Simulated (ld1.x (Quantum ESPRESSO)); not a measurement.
# Transferability test, TM potential for americium

```
Element                 : americium (Am)
Generator               : ld1.x (Quantum ESPRESSO) 7.5
Type                    : norm-conserving Troullier–Martins (Kleinman–Bylander form)
Functional              : PBEsol
Relativity              : scalar-relativistic
Frozen core             : [Xe] 4f14 5d10 6s2
Valence charge          : 15
Reference configuration : 5f7 6p6 6d0 7s1 7p0 (charge +1)
Partial waves           : 6p (bound): rc 2.80 bohr; 6d (bound, empty): rc 4.20 bohr; 5f (bound): rc 1.15 bohr; 7s (bound): rc 2.95 bohr
Local potential         : the s channel
Core correction         : Bessel-smoothed model core inside 0.55 bohr
```

Energies are relative to the spin-unpolarised reference configuration 5f7 6p6 6d0 7s1 7p0; without spin polarisation the order of configurations can differ from experiment.

```csv
valence configuration,charge,ΔE all-electron (eV),error AE − PS (meV)
5f7 6p6 6d0 7s2 7p0,0,-6.418,+3.5
5f7 6p6 6d0 7s0 7p0,+2,11.800,-21
5f6 6p6 6d0 7s0 7p0,+3,34.517,-332
5f6 6p6 6d0 7s2 7p0,+1,1.538,-415
5f8 6p6 6d0 7s0 7p0,+1,1.541,-394
5f5 6p6 6d0 7s0 7p0,+4,71.583,-1576
```

Task: What are ΔE and the potential's error for 5f7 6p6 6d1 7s1 7p0?

Result: ΔE = -3.688 eV all-electron; the error (AE − PS) is +4.1 meV.

Run time: the run behind this took 3.2 s of wall time on one thread (processor not recorded).
